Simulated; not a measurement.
Total energies of `c1ccc(-c2ccc(-c3ccc(-c4ccc(-c5ccc(-c6cccnc6)nc5)nc4)nc3)nc2)nc1` from the program at PBE-D4/def2-SVP, gas phase (1 Eh = 27.2114 eV = 2625.5 kJ/mol). The reference geometry is relaxed at PBE-D4/def2-SVP.

```
                state   geometry  energy (Eh)
     charge 0 singlet  reference  -1480.98217
     charge 1 doublet  reference  -1480.73099
    charge -1 doublet  reference  -1481.04928
free C atom (triplet)          –    -37.75124
free N atom (quartet)          –    -54.46658
free H atom (doublet)          –     -0.49863
```

Single mean-field runs in def2-SVP are fitted with def2-universal-jkfit.

(1) Work out the vertical ionisation energy to the doublet.

(2) Work out the vertical electron affinity, to the doublet.

(3) Give the fundamental gap IE − EA, the Mulliken electronegativity (IE + EA)/2 and the hardness (IE − EA)/2.

(4) What is the binding energy per atom against free atoms?

(1) E(charge 1 doublet) − E(charge 0 singlet) = -1480.73099 − (-1480.98217) = 0.25118 Eh = 6.83 eV. For comparison, −ε of the highest occupied level is 5.30 eV at this level, 1.53 eV less.

(2) E(charge 0 singlet) − E(charge -1 doublet) = -1480.98217 − (-1481.04928) = 0.06711 Eh = 1.83 eV. The basis lacks diffuse functions, which makes affinities too small.

(3) From the values in Eh: IE − EA = 0.25118 − 0.06711 = 0.18407 Eh = 5.01 eV; (IE + EA)/2 = 4.33 eV; (IE − EA)/2 = 2.50 eV. The HOMO–LUMO gap of the same run is 2.16 eV, 2.85 eV smaller than the fundamental gap.

(4) Atoms: 30 × (-37.75124) + 6 × (-54.46658) + 20 × (-0.49863) = -1469.30928 Eh. Binding: -1469.30928 − (-1480.98217) = 11.67289 Eh = 317.64 eV, or 5.67 eV for each of 56 atoms (no zero-point energy, no counterpoise term).

At PBE-D4/def2-SVP the gap within one spin of the charge 1 doublet nearly closes, so an electron or hole may be smeared out by delocalisation error.

Run times: 3 timed runs behind this (PBE-D4/def2-SVP single point; inputs of 56 atoms) took 20 to 35 s of wall time each, on one NVIDIA H100 GPU, with 2 threads of AMD EPYC 7R13. Launch command: `dft run in.yaml --threads 2 --pin off --events-out ev --progress --plain --max-ram 32768MiB --backend cuda --devices 0, --max-vram 18GiB`. The hosts and some GPUs were shared, and the program was a development build.
